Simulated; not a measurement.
Reaction (formal exchange of groups at the Sn–C bond): `[F][SnH2][CH2]Cl` + `CC(F)C=N` → `C[CH](F)[SnH2][F]` + `N=CCCl`

Computed with an electronic-structure code on PBE0-D4/def2-TZVP structures; ΔE is electronic, products minus reactants. CCSD(T)/CBS is the MP2 limit (def2-TZVPP, def2-QZVPP) plus CCSD(T) − MP2 in def2-TZVPP, frozen cores. Functionals use def2-TZVPP. Elements past krypton have def2 core potentials. For Sn outer-core shells are correlated without core-valence functions, which leaves a few kJ/mol of doubt a bond. One conformer a species, not always the lowest.

`[F][SnH2][CH2]Cl`:

```xyz
8

F    -0.958    2.155   -0.470
Sn   -0.413    0.345   -0.865
C     0.451   -0.355    0.969
Cl    0.992   -2.035    0.715
H    -1.843   -0.481   -1.268
H     0.733    0.479   -2.114
H    -0.277   -0.350    1.778
H     1.314    0.242    1.255
```

`CC(F)C=N`:

Cartesian coordinates in Å:
```
C -0.822 1.083 -0.140
C -0.379 -0.360 -0.213
F -0.026 -0.666 -1.516
C 0.781 -0.646 0.699
N 1.920 -1.061 0.360
H -1.120 1.334 0.881
H -0.006 1.744 -0.436
H -1.674 1.250 -0.799
H -1.209 -1.027 0.058
H 0.582 -0.458 1.759
H 1.954 -1.193 -0.653
```

`C[CH](F)[SnH2][F]`:

Cartesian coordinates in Å:
```
C 0.535 -1.271 0.532
C -0.670 -0.394 0.321
F -1.196 -0.011 1.553
Sn -0.196 1.412 -0.790
F 1.708 1.601 -0.519
H 0.268 -2.133 1.150
H 1.349 -0.727 1.014
H 0.903 -1.639 -0.430
H -1.462 -0.938 -0.204
H -0.877 2.831 -0.143
H -0.361 1.268 -2.484
```

`N=CCCl`:

Cartesian coordinates in Å:
```
N -0.257 -1.506 0.695
C 0.438 -0.485 0.470
C 0.096 0.726 -0.349
Cl -1.517 0.658 -1.074
H -1.164 -1.428 0.225
H 1.439 -0.428 0.912
H 0.821 0.843 -1.157
H 0.144 1.620 0.276
```

CCSD(T)/CBS gives +22.8 kJ/mol.

**Question.** Another level gave +14.6 kJ/mol. Which?
A. r2SCAN/def2-TZVPP
B. PBE-D4/def2-TZVPP
C. HF/def2-TZVPP
D. MP2/def2-TZVPP

**Answer.** B. PBE-D4 14.6, r2SCAN 19.4, MP2/def2-TZVPP 23.9, HF/def2-TZVPP 32.2 kJ/mol.

Largest T1 diagnostic among the species: 0.013.

In def2-TZVPP, CCSD(T) changes the Hartree–Fock value by −8.4 kJ/mol (the triples alone add −1.4 kJ/mol) and MP2 changes it by −8.3 kJ/mol. From PBE to PBE0 (25 % exact exchange), in def2-TZVPP and without D4, ΔE moves by +4.6 kJ/mol.

CCSD(T)/CBS has its own doubt, a few kJ/mol and more with outer-core shells, so smaller differences from it don't rank the levels.

Wall times of runs on species here (8 to 11 atoms): PBE-D4/def2-TZVPP single point (4 runs), 1 to 3 s each; PBE0-D4/def2-TZVPP single point (4 runs), 1.2 to 3.4 s each; MP2/def2-QZVPP single point (4 runs), 7 to 26 s each; PBE0-D4/def2-TZVP relaxation (4 runs), 17 to 50 s each; PBE0-D4/def2-TZVP vibrational analysis (2 runs), 51 to 96 s each; CCSD(T)/def2-TZVPP single point (4 runs), 25 s to 6.6 min each. They ran on 2 to 4 threads of Arm Neoverse V1 or Intel Xeon 6975P-C. The hosts were shared, so the times are rough. The program was a development build.
